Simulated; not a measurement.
# Worked example: C2HF + C2H9NSi → C2H3N + C2H7FSi

Species: C2HF (fluoroacetylene) `C#CF`, singlet; C2H9NSi `CC[SiH2]N`, singlet; C2H3N `C#CN`, singlet; C2H7FSi `CC[SiH2]F`, singlet. The partners trade F for NH2: C–F and Si–NH2 bonds give way to C–NH2 and Si–F.

Shapes, held fixed at every level: PBE0-D4/def2-TZVP. Flexible molecules stand in one conformer, not always the lowest. Programs: an electronic-structure code. The zero-point and thermal change to 298 K, harmonic and unscaled (PBE0-D4/def2-TZVP), is +1.5 kJ/mol.

At CCSD(T)/CBS estimate; 1 Eh = 2625.50 kJ/mol:

```
species  energy (Eh)
   C2HF  -176.383876
C2H9NSi  -425.338987
  C2H3N  -132.528926
C2H7FSi  -469.260029
```

Work out ΔH(298 K) of the reaction at this level.


1. Products less reactants: (-132.528926) + (-469.260029) − [(-176.383876) + (-425.338987)] = -0.066092 Eh = -173.5 kJ/mol.
2. With the thermal change: -173.5 + (+1.5) = -172.0 kJ/mol.

Other levels give -180.9 (HF/def2-TZVPP) to -162.4 kJ/mol (CCSD/def2-SVP). No measured value is set beside it here. The CBS estimate extrapolates MP2 from def2-TZVPP and def2-QZVPP and adds CCSD(T) − MP2 in the triple-zeta set, cores frozen.

Timing: 24 of the runs behind this (inputs of 4 to 13 atoms) needed 0.3 s to 2.2 min of wall time each (median 4.4 s), on 2 to 4 threads of AMD EPYC 7R13 or Arm Neoverse V1 (where recorded), plus one NVIDIA H100 GPU for 2 of the runs. Some hosts and some GPUs were shared, and the program was a development build.
